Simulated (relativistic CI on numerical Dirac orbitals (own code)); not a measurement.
# Calculated levels, Fr41+

Calculated at this level of theory: Dirac-Coulomb-Breit CI, separate exchange-only KLI orbitals for each configuration, a model potential for QED, unscaled Slater integrals (own radial code, finite nucleus).

CI space (outside the closed core [Ar] 3d10): 4s²4p⁶4d¹⁰, 4s²4p⁶4d⁹4f, 4s²4p⁵4d¹⁰4f, 4s4p⁶4d¹⁰4f, 4s²4p⁶4d⁹5s, 4s²4p⁶4d⁹5p, 4s²4p⁶4d⁹5d, 4s²4p⁵4d¹⁰5s, 4s²4p⁶4d⁹5f, 4s²4p⁵4d¹⁰5p, 4s²4p⁶4d⁹5g, 4s²4p⁶4d⁹6s, 4s²4p⁵4d¹⁰5d, 4s4p⁶4d¹⁰5s, 4s²4p⁶4d⁹6p, 4s²4p⁶4d⁹6d, 4s²4p⁵4d¹⁰5f, 4p⁶4d¹⁰4f², 4p⁶4d⁹4f³, 4p⁵4d¹⁰4f³, 4p⁶4d⁹4f²5s, 4p⁶4d⁹4f²5p, 4p⁶4d⁹4f²5d. Double excitations out of closed p, d and f shells are left out; levels of such configurations are missing from the list, as are those of other unlisted configurations, and high levels can miss mixing partners. These lack a partner that the ground configuration has and come out too high: 4s²4p⁵4d¹⁰5s, 4s²4p⁶4d⁹5f, 4s²4p⁵4d¹⁰5p, 4s²4p⁶4d⁹5g, 4s²4p⁶4d⁹6s.

| No. | Configuration | Term | J | E (Ry) | % | Next component (%) | Lifetime (s) |
| --- | --- | --- | --- | --- | --- | --- | --- |
| 1 | 4s²4p⁶4d¹⁰ | ¹S | 0 | 0.0000 | 100 |  |  |
| 2 | 4s²4p⁶4d⁹4f | ³P° | 0 | 18.6707 | 100 |  |  |
| 3 | 4s²4p⁶4d⁹4f | ³P° | 1 | 18.9493 | 78 | 22 ³D° | 1.26e-07 |
| 4 | 4s²4p⁶4d⁹4f | ³H° | 5 | 19.3360 | 57 | 40 ¹H° |  |
| 5 | 4s²4p⁶4d⁹4f | ³D° | 2 | 19.3869 | 52 | 25 ³P° | 9.33e-05 |
| 6 | 4s²4p⁶4d⁹4f | ³F° | 3 | 19.6566 | 58 | 21 ³D° | 3.29e-03 |
| 7 | 4s²4p⁶4d⁹4f | ³G° | 4 | 19.7232 | 48 | 23 ¹G° | 2.36e-03 |
| 8 | 4s²4p⁶4d⁹4f | ³H° | 6 | 19.9620 | 100 |  | 2.44e-04 |
| 9 | 4s²4p⁶4d⁹4f | ¹D° | 2 | 20.0609 | 51 | 29 ³P° | 6.55e-06 |
| 10 | 4s²4p⁶4d⁹4f | ³F° | 4 | 20.4311 | 65 | 30 ¹G° | 1.21e-04 |
| 11 | 4s²4p⁶4d⁹4f | ³G° | 5 | 20.5981 | 80 | 18 ¹H° | 8.41e-05 |
| 12 | 4s²4p⁶4d⁹4f | ³D° | 3 | 20.6749 | 45 | 42 ¹F° | 4.39e-05 |
| 13 | 4s²4p⁶4d⁹4f | ³D° | 1 | 21.0700 | 74 | 21 ³P° | 3.74e-12 |
| 14 | 4s²4p⁶4d⁹4f | ³H° | 4 | 22.1919 | 79 | 17 ¹G° | 2.09e-06 |
| 15 | 4s²4p⁶4d⁹4f | ¹D° | 2 | 22.3691 | 45 | 42 ³F° | 1.93e-06 |
| 16 | 4s²4p⁶4d⁹4f | ³G° | 3 | 22.8649 | 71 | 23 ¹F° | 1.80e-06 |
| 17 | 4s²4p⁶4d⁹4f | ³D° | 2 | 22.8733 | 47 | 33 ³P° | 2.22e-06 |
| 18 | 4s²4p⁶4d⁹4f | ¹H° | 5 | 23.1388 | 42 | 42 ³H° | 1.73e-06 |
| 19 | 4s²4p⁶4d⁹4f | ³F° | 3 | 23.4194 | 37 | 34 ³D° | 1.78e-06 |
| 20 | 4s²4p⁶4d⁹4f | ³G° | 4 | 23.5010 | 48 | 30 ¹G° | 1.83e-06 |
| 21 | 4s²4p⁶4d⁹4f | ¹P° | 1 | 25.9105 | 95 | 4 ³D° | 1.20e-13 |
| 22 | 4s²4p⁵4d¹⁰4f | ³D | 1 | 39.4889 | 100 |  | 5.94e-13 |
| 23 | 4s²4p⁵4d¹⁰4f | ³D | 2 | 39.9134 | 68 | 32 ³F | 5.80e-13 |
| 24 | 4s²4p⁵4d¹⁰4f | ³G | 4 | 39.9530 | 56 | 40 ¹G | 5.64e-13 |
| 25 | 4s²4p⁵4d¹⁰4f | ³F | 3 | 40.2379 | 53 | 23 ³G | 5.63e-13 |
| 26 | 4s²4p⁵4d¹⁰4f | ³G | 5 | 40.5513 | 100 |  | 5.69e-13 |
| 27 | 4s²4p⁵4d¹⁰4f | ¹F | 3 | 40.8470 | 48 | 40 ³D | 5.77e-13 |
| 28 | 4s²4p⁵4d¹⁰4f | ³F | 4 | 41.1682 | 69 | 26 ¹G | 5.56e-13 |
| 29 | 4s²4p⁵4d¹⁰4f | ¹D | 2 | 41.3746 | 64 | 24 ³F | 5.93e-13 |
| 30 | 4s²4p⁶4d⁹5s | ³D | 3 | 46.6853 | 100 |  | 1.54e-08 |
| 31 | 4s²4p⁶4d⁹5s | ¹D | 2 | 46.7879 | 57 | 43 ³D | 7.57e-10 |
| 32 | 4s²4p⁶4d⁹5s | ³D | 1 | 49.6484 | 100 |  | 1.60e-08 |
| 33 | 4s²4p⁶4d⁹5s | ³D | 2 | 49.7209 | 57 | 43 ¹D | 9.27e-10 |
| 34 | 4s²4p⁶4d⁹5p | ³P° | 2 | 51.4892 | 52 | 33 ³D° | 3.09e-11 |
| 35 | 4s²4p⁶4d⁹5p | ³F° | 3 | 51.5630 | 46 | 33 ¹F° | 2.95e-11 |
| 36 | 4s²4p⁶4d⁹5p | ³F° | 2 | 54.4712 | 77 | 17 ¹D° | 2.97e-11 |
| 37 | 4s²4p⁵4d¹⁰4f | ³G | 3 | 54.6156 | 72 | 21 ¹F | 1.55e-13 |
| 38 | 4s²4p⁶4d⁹5p | ³D° | 1 | 54.6404 | 49 | 31 ¹P° | 2.89e-13 |
| 39 | 4s²4p⁵4d¹⁰4f | ³F | 2 | 55.1945 | 44 | 36 ¹D | 1.58e-13 |
| 40 | 4s²4p⁵4d¹⁰4f | ³D | 3 | 55.4359 | 51 | 32 ³F | 1.58e-13 |
| 41 | 4s²4p⁵4d¹⁰4f | ³G | 4 | 55.6003 | 40 | 34 ¹G | 1.53e-13 |
| 42 | 4s²4p⁶4d⁹5p | ³F° | 4 | 57.2006 | 100 |  | 2.79e-12 |
| 43 | 4s²4p⁶4d⁹5p | ¹D° | 2 | 57.2983 | 49 | 38 ³P° | 2.87e-12 |
| 44 | 4s²4p⁶4d⁹5p | ¹P° | 1 | 57.3169 | 60 | 34 ³P° | 1.91e-13 |
| 45 | 4s²4p⁶4d⁹5p | ³D° | 3 | 57.4795 | 72 | 26 ¹F° | 2.60e-12 |

Energies count from the lowest computed level; ° marks odd parity; lifetimes are radiative, by E1, M1, E2, M2, E3 decay to levels of this space only; some are left blank where a channel outside the calculation adds to the decay or the decay crosses a small, uncertain gap.

The mean weight of the leading LS term, summed over parents, in these 45 levels is 66 %, and that of the leading jj configuration (from the same eigenvectors) 96 %, so jj coupling describes them better and the LS labels are nominal.

At this charge energies of transitions that change n are usually good to better than 1 %, and those within a shell (Δn = 0) to a few per cent.

LS names give the leading component of a level, which can be under half, so a name can repeat, a term be missing and a line seem to break the LS rules.

Time and hardware: the calculation behind this took 3.5 s of wall time on one thread of Intel Xeon Platinum 8488C (Sapphire Rapids). The host was shared with other jobs, which can slow a run.
